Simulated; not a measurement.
An input meant for V(CH2)F3 (CH₂F₃V) (charge 0, singlet; with a point charge).

```yaml
crystal:
  periodic: [false, false, false]
  atoms:
    - {symbol: V, position_ang: [0.069163, 0.130328, -1.550798]}
    - {symbol: C, position_ang: [0.062268, 0.092808, 2.336003]}
    - {symbol: H, position_ang: [-1.797297, 1.020576, 3.578827]}
    - {symbol: H, position_ang: [1.817272, -1.032331, 3.567742]}
    - {symbol: F, position_ang: [3.640964, -0.215923, -2.631969]}
    - {symbol: F, position_ang: [-2.053486, 3.032013, -2.610548]}
    - {symbol: F, position_ang: [-1.738884, -3.027450, -2.689235]}
basis:
  gaussian: {orbitals: def2-SVP, point_charges: [{charge: -1.00, position_ang: [5.533, -0.570, 0.525]}]}
hamiltonian: {xc: {name: B3LYP}, dispersion: d3bj, pseudopotentials: {relativity: none}}
scf: {lower_state_search: off}
output: {forces: true}
```

```sh
$ dft run in.yaml --threads 4 --pin off --events-out ev --progress --plain --max-ram 3916MiB
```

Shortened log:

```
Functional definition: B3LYP
983 factors; integrals over basis functions are off by at most 3.5e-4 eV
mean field evaluation 1: about -34833.6329 eV, gradient 9.4e1 eV
mean field evaluation 2: about -33210.8160 eV, gradient 4.3e2 eV
mean field evaluation 4: about -33939.6858 eV, gradient 3.9e2 eV
mean field evaluation 8: about -34862.7936 eV, gradient 4.9e1 eV
mean field evaluation 16: about -34869.2048 eV, gradient 4.7e0 eV
mean field evaluation 32: about -34869.2792 eV, gradient 6.0e-2 eV
mean field -34869.27989284 eV, -1281.4224008152 hartree, gradient 2.7e-6 eV, S^2 0.000000; 0 other end points of the search recorded, 0 dependent functions left out
reference -34869.28026843 eV, -1281.4224146178 hartree; 29, 29 occupied and 68, 68 virtual orbitals, 983 factors
Total energy: -34869.44142158 eV, -1281.4283368867 hartree
Atom 0 at     0.069163     0.130328    -1.550798 Å, force     0.089259    -0.113097    -0.408169 eV/Å
Atom 1 at     0.062268     0.092808     2.336003 Å, force    -0.025065    -0.209091     1.656008 eV/Å
Atom 2 at    -1.797297     1.020576     3.578827 Å, force     1.822976    -0.924201    -0.998096 eV/Å
Atom 3 at     1.817272    -1.032331     3.567742 Å, force    -1.754830     1.130966    -1.045226 eV/Å
Atom 4 at     3.640964    -0.215923    -2.631969 Å, force    -0.918102     0.090802     0.041721 eV/Å
Atom 5 at    -2.053486     3.032013    -2.610548 Å, force     0.551692    -0.785158     0.309298 eV/Å
Atom 6 at    -1.738884    -3.027450    -2.689235 Å, force     0.406496     0.783696     0.286915 eV/Å
Dipole moment:     0.997879     0.040712     1.544638 e Å
Checks for a lower state left out: stability, starts, cluster_reference, orbital_swaps, neighbouring_geometries, increment
```

In this input the geometry is stretched to more than twice its size. The calculation finished and met its thresholds. The result belongs to that input, not to the species as meant.

B3LYP takes the VWN-RPA correlation. The restricted singlet is unstable towards broken spin symmetry at other levels; at RKS B3LYP-D3(BJ)/def2-SVP this wasn't settled.

Time and hardware: the run behind this (7 atoms in its input) needed 3 s of wall time on 4 threads of Arm Neoverse V2. The host was shared, and the program was a development build.
